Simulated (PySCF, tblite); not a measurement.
Compound: C₄H₈GeO₂S.
SMILES with atom numbers: `[O:1]=[C:2]([OH:3])[Ge@@H:4]1[CH2:5][CH2:6][CH2:7][S:8]1` (hydrogens: H9 on O3; H10 on Ge4; H11, H12 on C5; H13, H14 on C6; H15, H16 on C7)

Cartesian coordinates in Å at the GFN2-xTB level; atoms count from 1:
```xyz
16
C4H8GeO2S angstrom
O      3.441   -0.962    1.052
C      2.539   -0.355    0.553
O      2.691    0.697   -0.242
Ge     0.583   -0.761    0.789
C     -0.500   -0.720   -0.899
C     -1.819   -0.054   -0.533
C     -1.563    1.210    0.269
S     -0.581    0.849    1.781
H      3.628    0.938   -0.356
H      0.509   -2.057    1.588
H      0.031   -0.127   -1.646
H     -0.657   -1.717   -1.306
H     -2.424   -0.738    0.067
H     -2.386    0.204   -1.431
H     -1.011    1.943   -0.319
H     -2.489    1.659    0.622
```

Jobs on this species (16 atoms, 96 electrons) with PySCF (density fitting) and tblite. Hardware of each: one thread of an Arm Neoverse N1, shared host. Other jobs ran on the host; a repeat could differ by tens of per cent or more.

```
level and settings                                                             work  basis functions  SCF cycles  wall time
          GFN2-xTB                                                L-BFGS relaxation                –           –          –
     PBE0/pcSseg-1  shieldings, ring-centre shieldings, charges and field gradients              207          12       75 s
          GFN2-xTB                                    Hessian by finite differences                –           –          –
```

Task: Fill in the missing figures.

Result: 
